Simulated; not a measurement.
Lr XCV, configuration [He] 2s2 2p5. All-electron calculation, non-relativistic Kohn-Sham, LB94 model potential, spin-polarised, spherical densities, point nucleus; open shells are filled with parallel spins first (spin-orbit coupling, left out, can overturn this in heavy ions); relativity is left out, which matters for an element this heavy. Program: a radial shooting solver on a logarithmic mesh with Libxc functionals.

Unscreened Slater integrals over Kohn-Sham orbitals (eV). They are taken over the spin-up orbitals.

F0(2p,2p): 489.98
F2(2p,2p): 236.07
F0(2p,2s): 439.59
G1(2p,2s): 241.70
F0(2p,1s): 658.06
G1(2p,1s): 133.00
F0(2s,2s): 408.91
F0(2s,1s): 571.10
G0(2s,1s): 58.089
F0(1s,1s): 1742.5

Derived for the open shells (J is the average intra-shell exchange parameter used in DFT+U). 2p: J = F2/5 = 47.21 eV.

Run time: the calculation behind this needed 0.06 s on one thread (processor not recorded).
